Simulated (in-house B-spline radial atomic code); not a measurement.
What moves the levels of Ra ([Rn] 7s2)? Method: Dirac-Hartree-Fock, average of configuration, Fermi nucleus of rms radius 5.585 fm. Calculated with an all-electron radial atomic-structure program (B-spline basis).

Baseline run (computed): total energy -25028.3178 hartree, 1s1/2 at -3845.904 hartree, 7s1/2 at -4.5235 eV with <r> = 5.033 bohr.

Changing the nucleus:

```csv
nucleus,ΔE (eV)
"Fermi nucleus of rms radius 5.5853 fm, A = 209",0.0246
"Fermi nucleus of rms radius 5.5917 fm, A = 210",0.549
"Fermi nucleus of rms radius 5.5929 fm, A = 211",0.647
"Fermi nucleus of rms radius 5.5991 fm, A = 212",1.16
"Fermi nucleus of rms radius 5.602 fm, A = 213",1.39
"Fermi nucleus of rms radius 5.6079 fm, A = 214",1.88
"Fermi nucleus of rms radius 5.6683 fm, A = 220",6.85
"Fermi nucleus of rms radius 5.6795 fm, A = 221",7.77
"Fermi nucleus of rms radius 5.6874 fm, A = 222",8.43
"Fermi nucleus of rms radius 5.6973 fm, A = 223",9.25
"Fermi nucleus of rms radius 5.7046 fm, A = 224",9.85
"Fermi nucleus of rms radius 5.715 fm, A = 225",10.7
"Fermi nucleus of rms radius 5.7211 fm, A = 226",11.2
"Fermi nucleus of rms radius 5.7283 fm, A = 227",11.8
"Fermi nucleus of rms radius 5.737 fm, A = 228",12.5
"Fermi nucleus of rms radius 5.7455 fm, A = 229",13.2
"Fermi nucleus of rms radius 5.7551 fm, A = 230",14
"Fermi nucleus of rms radius 5.7714 fm, A = 232",15.4
```

A larger nucleus binds the electrons less, roughly as the density at the nucleus times the change of the nuclear <r²>. The reference is A = 208.

Timing: 19 timed runs behind this took 1.6 to 1.9 s of wall time each (median 1.8 s), on one thread (processor not recorded).
